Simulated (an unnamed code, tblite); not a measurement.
Species of one formula, NiC$_{4}$N$_{2}$O$_{2}$ (singlet), each relaxed with B3LYP-D4/def2-SVP in the unnamed code.

The xTB rows come from tblite. LC-ωPBE has ω = 0.4 bohr⁻¹.

Run but left out: HF/def2-SVP, HF/def2-TZVP, MP2/def2-SVP, MP2/def2-TZVP, CCSD/def2-SVP, CCSD(T)/def2-SVP (A: restricted singlet, unstable towards broken spin symmetry); BHLYP-D4/def2-TZVP (A: restricted singlet, unstable in another Hartree–Fock run and untested here).

A: The restricted singlet is unstable towards broken spin symmetry in Hartree–Fock (as tested in another run); at PBE-D4/def2-SVP, PBE-D4/def2-TZVP, r2SCAN-D4/def2-TZVP, PBE0-D4/def2-SVP and others this wasn't settled. B: The restricted singlet is unstable towards broken spin symmetry in Hartree–Fock (as tested in another run); at PBE-D4/def2-SVP, PBE-D4/def2-TZVP, r2SCAN-D4/def2-TZVP, PBE0-D4/def2-SVP and others this wasn't settled.

Other spin states weren't relaxed.

A: cis-Ni(CN)2(CO)2 (NiC₄N₂O₂)

B: trans-Ni(CN)2(CO)2 (NiC₄N₂O₂)

Problem. Estimate which lies lowest at each level, and how far above it the others are (kcal/mol).

Solution. 
```csv
level,A,B
GFN1-xTB,1.5,0.0
GFN2-xTB,1.1,0.0
PBE-D4/def2-SVP,2.1,0.0
PBE-D4/def2-TZVP,2.0,0.0
r2SCAN-D4/def2-TZVP,3.0,0.0
PBE0-D4/def2-SVP,5.4,0.0
PBE0-D4/def2-TZVP,5.1,0.0
LC-ωPBE/def2-TZVP,4.9,0.0
ωB97X-V/def2-TZVP,5.7,0.0
```
Point groups (tolerance 0.1 Å): A C2v, B D2h. A and B have the same bonds, so they are conformers or stereoisomers.

Timing (inputs of 9 atoms), on Intel Xeon 6975P-C: wB97X-V/def2-TZVP single point in the unnamed code (2 runs), 7 to 7.5 s each on 4 threads. The hosts were shared with other jobs. The unnamed code was a development build.
